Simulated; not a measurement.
CH$_{4}$AlBClNO (`ClB1[NH][AlH][CH2]O1`). Charge 0, multiplicity 1. The structure was optimised at the PBE0-D4/def2-TZVP level.

```xyz
10

Cl    1.936    2.336   -0.508
B     0.808    0.998   -0.224
N    -0.531    1.013   -0.697
Al   -1.293   -0.522   -0.186
C     0.351   -1.153    0.706
O     1.275   -0.070    0.479
H    -0.852    1.813   -1.214
H    -2.763   -1.035   -0.438
H     0.794   -2.067    0.295
H     0.275   -1.312    1.787
```

(1) What is the dipole moment at ωB97M-V/def2-TZVPP? (Estimate.)

(2) And with PBE, r2SCAN, B3LYP? (Best estimate.)

(3) Give the Mulliken charges with ωB97M-V, B3LYP, PBE in def2-TZVPP. (Estimate.)

Answers

(1) The calculation gave: 3.62 D, with components (-3.15, -1.77, -0.20) D in this frame, pointing from negative to positive charge.

(2) The calculation gave: PBE 3.27 D, r2SCAN 3.45 D, B3LYP 3.55 D.

(3) Computed: 
| atom | ωB97M-V | B3LYP | PBE |
| --- | --- | --- | --- |
| Cl1 | -0.17 | -0.21 | -0.19 |
| B2 | 0.27 | 0.30 | 0.22 |
| N3 | -0.29 | -0.29 | -0.24 |
| Al4 | 0.43 | 0.41 | 0.32 |
| C5 | -0.22 | -0.15 | -0.15 |
| O6 | -0.26 | -0.27 | -0.20 |
| H7 | 0.10 | 0.13 | 0.14 |
| H8 | -0.08 | -0.11 | -0.09 |
| H9 | 0.11 | 0.10 | 0.09 |
| H10 | 0.11 | 0.10 | 0.09 |

B3LYP here is the variant with VWN-RPA as its local correlation; programs differ in this.

Wall-clock times of runs on this molecule (10 atoms): PBE0-D4/def2-TZVPP single point, 3.3 s; B97M-V/def2-TZVPP single point, 11 s; wB97M-V/def2-TZVPP single point, 12 s; PBE0-D4/def2-TZVP relaxation, 31 s; PBE0-D4/def2-TZVP vibrational analysis, 2.7 min. They ran on 4 threads of Arm Neoverse V2. The hosts were shared with other jobs. The program was a development build.
